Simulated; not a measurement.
Results of a calculation; reference values are marked as such.
All-electron atom: Cs2+ in [Kr] 4d10 5s2 5p5. Code: a radial shooting solver on a logarithmic mesh with Libxc functionals. Model: scalar-relativistic Kohn-Sham, PBE, spin-unpolarised, spherical densities, point nucleus.

Unscreened Slater integrals over Kohn-Sham orbitals (hartree).

integral      value
F0(5p,5p)   0.45320
F2(5p,5p)   0.24522
F0(5p,5s)   0.48521
G1(5p,5s)   0.32418
F0(5p,4d)   0.56590
F2(5p,4d)   0.15999
G1(5p,4d)  0.047432
G3(5p,4d)  0.045170
F0(5p,4p)   0.57365
F2(5p,4p)   0.14167
G0(5p,4p)  0.027448
G2(5p,4p)  0.035426
F0(5s,5s)   0.52748
F0(5s,4d)   0.64415
G2(5s,4d)  0.075132
F0(5s,4p)   0.65507
G1(5s,4p)  0.047533
F0(4d,4d)    1.0794
F2(4d,4d)   0.54861
F4(4d,4d)   0.36560
F0(4d,4p)    1.1411
F2(4d,4p)   0.58352
G1(4d,4p)   0.74273
G3(4d,4p)   0.46235
F0(4p,4p)    1.2154
F2(4p,4p)   0.63866

Derived for the open shells (J is the average intra-shell exchange parameter used in DFT+U). 5p: J = F2/5 = 0.04904 hartree.

Cost: the run behind this took 0.16 s of wall time on one thread (processor not recorded).
